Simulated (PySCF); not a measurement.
Löwdin shares of the frontier orbitals

(MeGaNH)3 ring, C₃H₁₂Ga₃N₃.
Structure used (PBE0-D3(BJ)/def2-SVP), in Å, numbered top down from 1:
```
atom  x, y, z in Å
Ga1   -0.6601    1.7725    0.2217
C2    -1.3410    3.6013    0.4436
N3     0.4783    1.2765   -1.1315
Ga4    1.1588   -0.4017   -1.4359
C5     2.3529   -0.8450   -2.9308
N6     0.6165   -1.6401   -0.1927
Ga7   -0.5092   -1.3478    1.2285
C8    -1.0501   -2.7542    2.4876
N9    -1.0880    0.3905    1.3525
H10   -0.8626    4.0826    1.3111
H11   -1.1342    4.2154   -0.4450
H12   -2.4271    3.5987    0.6219
H13    0.7402    1.9999   -1.7947
H14    2.5313    0.0236   -3.5809
H15    3.3240   -1.1978   -2.5501
H16    1.9224   -1.6535   -3.5416
H17    0.9613   -2.5881   -0.3126
H18   -1.4577   -2.3290    3.4165
H19   -1.8280   -3.3905    2.0364
H20   -0.1986   -3.4022    2.7448
H21   -1.7158    0.6048    2.1217
```

The calculation used PySCF, TDDFT CAM-B3LYP/def2-SVPD, vertical, gas phase, core orbitals frozen in the response. Relativistic effects, spin–orbit coupling among them, are left out although an element past zinc is present.

Kohn–Sham orbitals with the atoms that hold most of them (Löwdin shares over 4%, at most four atoms; ? is withheld):

```csv
orbital,ε (eV),atoms
LUMO+2,0.80,"Ga7 37%, Ga4 14%, Ga1 9%, C8 7%"
LUMO+1,0.80,"Ga1 31%, Ga4 25%, C2 6%, C5 4%"
LUMO,?,?
HOMO,-8.15,"N6 44%, N9 27%, Ga7 8%, Ga4 6%"
HOMO-1,-8.16,"N3 46%, N9 22%, Ga1 7%, Ga4 6%"
HOMO-2,-8.87,"C2 24%, Ga1 13%, N3 12%, N9 12%"
HOMO-3,-8.87,"C8 18%, C5 18%, N6 16%, Ga7 10%"
```

Give the leading atoms of the LUMO.

Ga4 (bonded to C and 2 N) 24%; Ga1 (bonded to C and 2 N) 24%; Ga7 (bonded to C and 2 N) 24%.

What is the LUMO energy, and the HOMO–LUMO gap?

ε(LUMO) = 0.11 eV; the gap is 8.26 eV (0.3036 hartree).

Within 0.005 eV of a neighbour in this list lie HOMO-3/HOMO-2 and LUMO+1/LUMO+2.

The HOMO–LUMO gap is 8.26 eV. Where does the response calculation put the lowest singlet, and from which orbitals?

S1 is at 5.51 eV (f = 0.0000), 2.75 eV below the gap, made of HOMO-1/HOMO→LUMO (≥82%). S1/S2 lie within about 0.01 eV of each other. Without the coupling terms of the response equations the lowest excitation would equal the gap.

Next come S2 at 5.52 eV (f 0.0000), HOMO-1/HOMO→LUMO (≥82%); S3 at 5.99 eV (f 0.0003), HOMO-1/HOMO→LUMO+3 (51%), HOMO-1/HOMO→LUMO+4 (46%); S4 at 6.24 eV (f 0.153), HOMO-1/HOMO→LUMO+1/LUMO+2 (≥56%), HOMO-4→LUMO (25%); S5 at 6.47 eV (f 0.023), HOMO-3/HOMO-2→LUMO (≥55%).

Orbitals of the list HOMO-3 to LUMO+2 that lie within 0.01 eV of each other are written together with a slash and their weights summed (≥ marks a lower bound); for degenerate orbitals outside that list single weights are arbitrary.

Löwdin shares depend on the basis, the more so with diffuse functions.

One conformer stands for the species.

Time and hardware: the TDDFT CAM-B3LYP/def2-SVPD run behind this (21 atoms in its input) took 85 s on 2 threads of AMD EPYC 9R45, with a peak memory of 2.8 GiB. The host was shared with other jobs.
